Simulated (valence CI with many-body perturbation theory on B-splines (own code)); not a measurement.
**Po+: electric-dipole lines**

Method: relativistic CI+MBPT: five valence electrons over a frozen Dirac-Fock core [Xe] 4f14 5d10, a basis of 11 s, 11 p, 10 d, 8 f, 5 g, 2 h functions for each j, with the one-electron correlation potential Σ1 (screened to all orders), the two-electron term Σ2, the three-electron term Σ3, Breit, model QED; selected single and double excitations, second order for the rest, scaled by the run's own slope (own B-spline code, finite nucleus).

Mean errors against measured p-block spectra of neutral and singly charged atoms are about 60 cm⁻¹ for light ones, 150 cm⁻¹ for heavy ones and 200 to 350 for 6p and 7p shells, the worst levels three or four times that. Among the levels kept, up to 2300 cm⁻¹ of a level comes from second order outside the variational space, and about a tenth of that is noise between levels of different J, which matters for small intervals.

Lines 201 to 250 of 552 in falling wavelength, among levels below 119929 cm⁻¹, chosen from the strongest by gf and those to the six lowest levels. Wavelengths and rates use the calculated energies, so an error of 300 cm⁻¹ moves a line at 7563 Å by 2.3 % and its rate by three times that or more. Electric multipoles are in the length gauge, E1 and E2 with the static RPA response of the core. Weak lines are less certain than strong ones. Lines between different terms over intervals too small for the method are left out, as are lines whose strength nearly cancels. Where a level lies close to another of its J and parity, the split of strength between their lines is uncertain. The highest levels of a list are the least certain.

Levels are named by their leading jj configuration (3d3/2^4 stands for four electrons in 3d with j = 3/2), which in mixed levels can hold well under half, so a name can repeat and another be missing. Letters in brackets count levels of one name in rising energy.

| λ vac (Å) | Upper | Lower | A (s⁻¹) | S (a.u.) with core polarisation | S without |
| --- | --- | --- | --- | --- | --- |
| 7563 | (6s^2 6p1/2 6p3/2 8s) J=3/2 [b] | (6s^2 6p1/2 6p3/2 7p3/2) J=3/2 [b] | 7.43e+06 | 6.35e+00 | 6.31e+00 |
| 7553 | (6s^2 6p1/2 6p3/2 8s) J=5/2 | (6s^2 6p1/2 6p3/2 7p3/2) J=3/2 [b] | 4.03e+06 | 5.14e+00 | 5.12e+00 |
| 7547 | (6s^2 6p3/2^2 6d3/2) J=3/2 | (6s^2 6p1/2 6p3/2 7p3/2) J=5/2 [a] | 1.26e+06 | 1.07e+00 | 1.06e+00 |
| 7542 | (6s^2 6p1/2 6p3/2 7p3/2) J=5/2 [a] | (6s 6p1/2^2 6p3/2^2) J=5/2 | 3.21e+06 | 4.07e+00 | 4.06e+00 |
| 7541 | (6s^2 6p1/2 6p3/2 8s) J=3/2 [a] | (6s^2 6p1/2 6p3/2 7p3/2) J=3/2 [a] | 1.43e+07 | 1.21e+01 | 1.21e+01 |
| 7536 | (6s^2 6p1/2 6p3/2 8s) J=1/2 | (6s^2 6p1/2 6p3/2 7p3/2) J=1/2 [a] | 1.85e+07 | 7.82e+00 | 7.80e+00 |
| 7530 | (6s^2 6p1/2^2 7f7/2) J=7/2 | (6s^2 6p1/2^2 7d5/2) J=5/2 | 2.81e+06 | 4.75e+00 | 4.80e+00 |
| 7428 | (6s^2 6p1/2^2 7f5/2) J=5/2 | (6s^2 6p1/2 6p3/2 6d5/2) J=3/2 [b] | 7.98e+05 | 9.68e-01 | 9.79e-01 |
| 7401 | (6s^2 6p1/2^2 8s) J=1/2 [b] | (6s^2 6p1/2^2 7p3/2) J=3/2 | 2.80e+07 | 1.12e+01 | 1.11e+01 |
| 7400 | (6s^2 6p3/2^2 6d3/2) J=1/2 | (6s^2 6p1/2 6p3/2 7p3/2) J=3/2 [b] | 2.09e+06 | 8.36e-01 | 8.46e-01 |
| 7365 | (6s^2 6p1/2 6p3/2 7p3/2) J=7/2 | (6s^2 6p1/2 6p3/2 6d3/2) J=5/2 [a] | 5.57e+05 | 8.79e-01 | 8.83e-01 |
| 7335 | (6s^2 6p1/2^2 8d3/2) J=3/2 | (6s^2 6p1/2 6p3/2 7p1/2) J=3/2 [a] | 1.31e+06 | 1.02e+00 | 1.02e+00 |
| 7304 | (6s^2 6p3/2^2 6d5/2) J=9/2 | (6s^2 6p1/2 6p3/2 7p3/2) J=7/2 | 1.28e+06 | 2.46e+00 | 2.48e+00 |
| 7300 | (6s^2 6p1/2 6p3/2 8s) J=1/2 | (6s^2 6p1/2 6p3/2 7p3/2) J=3/2 [a] | 2.34e+07 | 8.98e+00 | 8.95e+00 |
| 7265 | (6s 6p1/2^2 6p3/2^2) J=1/2 | (6s^2 6p1/2 6p3/2 7p1/2) J=1/2 | 1.47e+06 | 5.58e-01 | 5.57e-01 |
| 7254 | (6s^2 6p1/2 6p3/2 7p3/2) J=3/2 [a] | (6s 6p1/2^2 6p3/2^2) J=5/2 | 5.84e+06 | 4.40e+00 | 4.39e+00 |
| 7253 | (6s^2 6p1/2 6p3/2 8s) J=3/2 [a] | (6s^2 6p1/2 6p3/2 7p3/2) J=5/2 [a] | 3.72e+07 | 2.81e+01 | 2.80e+01 |
| 7241 | (6s^2 6p1/2 6p3/2 8s) J=5/2 | (6s^2 6p1/2 6p3/2 7p3/2) J=7/2 | 3.92e+07 | 4.41e+01 | 4.39e+01 |
| 7129 | (6s^2 6p1/2^2 8d5/2) J=5/2 | (6s^2 6p1/2 6p3/2 7p1/2) J=3/2 [a] | 1.85e+06 | 1.99e+00 | 2.00e+00 |
| 7125 | (6s^2 6p3/2^2 6d3/2) J=5/2 | (6s^2 6p1/2 6p3/2 7p1/2) J=5/2 | 1.30e+06 | 1.40e+00 | 1.40e+00 |
| 7113 | (6s^2 6p1/2^2 9p3/2) J=3/2 | (6s^2 6p1/2 6p3/2 6d3/2) J=5/2 [b] | 8.78e+05 | 6.24e-01 | 6.24e-01 |
| 7068 | (6s^2 6p1/2 6p3/2 7p3/2) J=3/2 [b] | (6s^2 6p1/2 6p3/2 6d3/2) J=5/2 [a] | 1.02e+06 | 7.08e-01 | 7.03e-01 |
| 7015 | (6s^2 6p1/2 6p3/2 7p1/2) J=3/2 [b] | (6s^2 6p1/2 6p3/2 6d3/2) J=3/2 [a] | 1.75e+06 | 1.19e+00 | 1.20e+00 |
| 7014 | (6s^2 6p1/2^2 10s) J=1/2 | (6s^2 6p1/2 6p3/2 7p3/2) J=3/2 [a] | 4.34e+06 | 1.48e+00 | 1.47e+00 |
| 6966 | (6s^2 6p1/2^2 9d3/2) J=3/2 | (6s^2 6p1/2^2 8p3/2) J=3/2 | 2.02e+06 | 1.34e+00 | 1.35e+00 |
| 6921 | (6s^2 6p1/2 6p3/2 8s) J=3/2 [a] | (5f5/2 6s^2 6p1/2^2) J=5/2 | 1.27e+07 | 8.34e+00 | 8.31e+00 |
| 6854 | (6s^2 6p1/2^2 9d5/2) J=5/2 | (6s^2 6p1/2^2 8p3/2) J=3/2 | 1.07e+07 | 1.02e+01 | 1.02e+01 |
| 6850 | (6s^2 6p1/2 6p3/2 7d5/2) J=7/2 | (6s^2 6p1/2 6p3/2 7p3/2) J=7/2 | 7.02e+05 | 8.91e-01 | 8.94e-01 |
| 6829 | (6s^2 6p1/2^2 10s) J=1/2 | (6s^2 6p1/2^2 8p1/2) J=1/2 | 5.80e+06 | 1.82e+00 | 1.81e+00 |
| 6825 | (5f5/2 6s^2 6p1/2^2) J=5/2 | (6s^2 6p1/2 6p3/2 7s) J=3/2 [b] | 2.34e+06 | 2.20e+00 | 2.27e+00 |
| 6729 | (6s^2 6p1/2^2 7s) J=1/2 | (6s^2 6p3/2^3) J=3/2 | 7.46e+03 | 2.24e-03 | 2.28e-03 |
| 6724 | (6s^2 6p1/2 6p3/2 7p1/2) J=1/2 | (6s^2 6p1/2 6p3/2 7s) J=1/2 | 1.92e+07 | 5.77e+00 | 5.84e+00 |
| 6706 | (6s^2 6p1/2 6p3/2 8s) J=5/2 | (6s^2 6p1/2 6p3/2 7p1/2) J=3/2 [b] | 7.46e+06 | 6.67e+00 | 6.61e+00 |
| 6697 | (6s^2 6p1/2^2 8p3/2) J=3/2 | (6s 6p1/2^2 6p3/2^2) J=5/2 | 1.87e+06 | 1.11e+00 | 1.10e+00 |
| 6433 | (6s^2 6p1/2^2 6g7/2) J=7/2 | (6s^2 6p1/2 6p3/2 7p1/2) J=5/2 | 4.30e+06 | 4.52e+00 | 4.55e+00 |
| 6415 | (6s^2 6p1/2^2 6f5/2) J=5/2 | (6s^2 6p1/2 6p3/2 6d3/2) J=3/2 [b] | 1.11e+06 | 8.70e-01 | 8.78e-01 |
| 6394 | (5f5/2 6s^2 6p1/2^2) J=5/2 | (6s^2 6p1/2 6p3/2 7s) J=5/2 | 8.13e+06 | 6.29e+00 | 6.41e+00 |
| 6354 | (6s^2 6p1/2^2 9d5/2) J=5/2 | (6s^2 6p1/2 6p3/2 7p3/2) J=3/2 [a] | 7.61e+05 | 5.78e-01 | 5.82e-01 |
| 6323 | (6s^2 6p1/2^2 7p1/2) J=1/2 | (6s^2 6p1/2^2 7s) J=1/2 | 6.38e+07 | 1.59e+01 | 1.62e+01 |
| 6313 | (6s^2 6p1/2 6p3/2 7p3/2) J=3/2 [a] | (6s^2 6p1/2 6p3/2 7s) J=3/2 [b] | 1.04e+07 | 5.15e+00 | 5.23e+00 |
| 6303 | (6s^2 6p3/2^2 6d5/2) J=7/2 | (6s^2 6p1/2 6p3/2 7p1/2) J=5/2 | 6.64e+05 | 6.57e-01 | 6.63e-01 |
| 6294 | (6s^2 6p1/2^2 9d3/2) J=3/2 | (6s^2 6p1/2^2 8p1/2) J=1/2 | 1.34e+07 | 6.59e+00 | 6.61e+00 |
| 6278 | (6s^2 6p1/2 6p3/2 7p3/2) J=3/2 [b] | (6s^2 6p1/2 6p3/2 6d3/2) J=3/2 [a] | 9.76e+06 | 4.77e+00 | 4.80e+00 |
| 6259 | (6s^2 6p1/2^2 6f7/2) J=7/2 | (6s^2 6p1/2 6p3/2 6d5/2) J=5/2 [a] | 1.63e+06 | 1.58e+00 | 1.59e+00 |
| 6254 | (6s^2 6p1/2 6p3/2 7p1/2) J=3/2 [a] | (6s^2 6p1/2 6p3/2 7s) J=1/2 | 2.22e+07 | 1.07e+01 | 1.10e+01 |
| 6202 | (6s^2 6p1/2 6p3/2 7p1/2) J=5/2 | (6s^2 6p1/2 6p3/2 7s) J=3/2 [b] | 1.96e+07 | 1.38e+01 | 1.41e+01 |
| 6175 | (5f7/2 6s^2 6p1/2^2) J=7/2 | (6s^2 6p1/2 6p3/2 7s) J=5/2 | 1.03e+06 | 9.62e-01 | 9.79e-01 |
| 6159 | (6s^2 6p1/2 6p3/2 6d3/2) J=5/2 [b] | (6s^2 6p1/2^2 7p3/2) J=3/2 | 4.30e+07 | 2.98e+01 | 2.99e+01 |
| 6150 | (6s^2 6p1/2 6p3/2 7p1/2) J=1/2 | (6s^2 6p1/2 6p3/2 7s) J=3/2 [a] | 4.81e+07 | 1.11e+01 | 1.13e+01 |
| 6148 | (6s^2 6p1/2^2 9d5/2) J=5/2 | (6s^2 6p1/2 6p3/2 7p3/2) J=5/2 [a] | 5.88e+05 | 4.04e-01 | 4.06e-01 |

The run behind this needed 8.1 min on one thread of Intel Xeon at 2.3 GHz. The host was shared with other jobs, which can slow a run.
